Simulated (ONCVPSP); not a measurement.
How hard is this neodymium (Nd) ONCV potential?

```
Element                 : neodymium
Generator               : ONCVPSP 4.0.1
Type                    : optimised norm-conserving Vanderbilt (ONCV)
Functional              : PBE
Relativity              : scalar-relativistic
Frozen core             : [Kr] 4d10 5s2
Valence charge          : 12
Reference configuration : 4f4 5p6 6s1.75 (charge +0.25)
Partial waves           : 6s: rc 3.50 bohr, ncon 4, nbas 7, qcut 1.5 1/bohr, 2 projectors, debl 1.2 Ha; 5p: rc 2.85 bohr, ncon 3, nbas 7, qcut 4.3 1/bohr, 2 projectors, debl 0.9 Ha; d scattering state at 0.32 Ha: rc 3.35 bohr, ncon 5, nbas 8, qcut 3.4 1/bohr, 2 projectors, debl 2.8 Ha; 4f: rc 1.75 bohr, ncon 3, nbas 8, qcut 11.6 1/bohr, 3 projectors, debl 3.8 Ha
Local potential         : polynomial inside 1.10 bohr (lpopt 4, dvloc0 0 Ha)
Core correction         : polynomial model core, fcfact 0.15
```

In the d channel the program set the typed energies aside and used -0.117, 2.683 Ha.

Task: For each optimised wave give the share of its norm inside rc, the residual kinetic energy above qcut (Ha) and the cutoffs (Ha) for errors of 10, 1, 0.1 and 0.01 mHa per electron.

Result:

```tsv
wave	norm inside rc	residual KE	10 mHa	1 mHa	0.1 mHa	0.01 mHa
6s	0.312	3.4e-03	0.7	2.0	7.3	9.3
s projector 2	0.180	1.9e-01	3.5	7.9	10.1	13.5
5p	0.950	3.1e-07	4.4	5.8	7.0	8.0
p projector 2	0.128	3.9e-07	3.6	5.1	6.3	7.2
d projector 1	0.632	5.3e-04	3.9	5.4	12.8	18.6
d projector 2	0.161	2.1e-02	6.6	18.9	24.9	27.9
4f	0.857	2.2e-05	43.5	50.7	57.2	not reached
f projector 2	0.145	5.2e-07	44.7	52.0	57.6	62.1
f projector 3	0.103	1.3e-05	51.2	58.0	63.1	71.3
```

The occupied waves need 51 Ha and 57 Ha for 1 and 0.1 mHa. Note: ghosts flagged at negative energy: s at -146.5 eV; GHOST(+) flagged for s at 18.4 eV, d at 35.7 eV, p at 72.0 eV. A true bound ghost makes a file unfit for plane-wave use. Tests left out (the all-electron energies of this program are off by 10 to 40 meV for near-neutral 4f atoms).

The ONCVPSP run behind this took 7.5 s on one thread (processor not recorded).
